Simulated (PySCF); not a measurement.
H$_{3}$Cl$_{3}$OSiTi, charge -1, doublet, at a GFN2-xTB geometry (such geometries of metal compounds can be far from the true shape) (the multiplicity is a formal guess) (in this run its highest filled SCF level lies above zero, so its values depend strongly on the basis, on diffuse functions most of all). Base run: B3LYP/STO-3G run with PySCF.

The PySCF input:
```python
from pyscf import gto, scf, dft

mol = gto.Mole()
mol.atom = '''
    Ti   -0.110697    0.321793    0.061285
    Cl   -0.704785    2.384990    0.561271
    Cl    0.454712   -0.478826    2.045161
    Cl   -1.993504   -0.510313   -0.755867
    O     1.176906   -0.211248   -1.064783
    Si    1.794324   -1.634896   -1.405891
    H     2.928792   -1.925222   -0.502336
    H     2.298550   -1.564404   -2.794222
    H     0.813010   -2.740766   -1.310583
'''
mol.basis = 'sto-3g'
mol.charge = -1
mol.spin = 1
mol.verbose = 4
mol.build()

mf = dft.UKS(mol)
mf.xc = 'b3lyp'
mf.kernel()
```

Each row names what was changed in the base input (with any setting that the change needs).

```
change                                                            ΔE vs base (kcal/mol)  <S^2>  SCF cycles        outcome
----------------------------------------------------------------  ---------------------  -----  ----------  -------------
base                                                                              0.000  0.751          16      converged
reference = restricted open-shell                                                 0.188  0.750          12      converged
charge = 0; multiplicity = 3                                                       71.5  2.004          27      converged
charge = -1; multiplicity = 6                                                         -      -          50  not converged
charge = 1; multiplicity = 2                                                      140.4  0.759          21      converged
charge = 0; multiplicity = 1                                                      -69.5  0.000          10      converged
charge = -1; multiplicity = 4; reference = restricted open-shell                      ?  3.750          35      converged
charge = -2; multiplicity = 1                                                     274.5  0.000          18      converged
charge = -1; multiplicity = 4                                                     189.1  3.753          29      converged
```

Problem. Fill in the missing entry.

Solution. 
- charge = -1; multiplicity = 4; reference = restricted open-shell, ΔE vs base (kcal/mol): 189.7

Open shells are given as the SCF converged; they aren't shown to be the lowest states, and a large step between rows can be another state.

All states are at the same geometry, so the differences are vertical. Another spin state of an ion may lie lower. Anions depend strongly on diffuse functions, and one that lies above the neutral species isn't bound at this level. A row whose <S^2> is well above S(S+1) is a mixture of spin states.
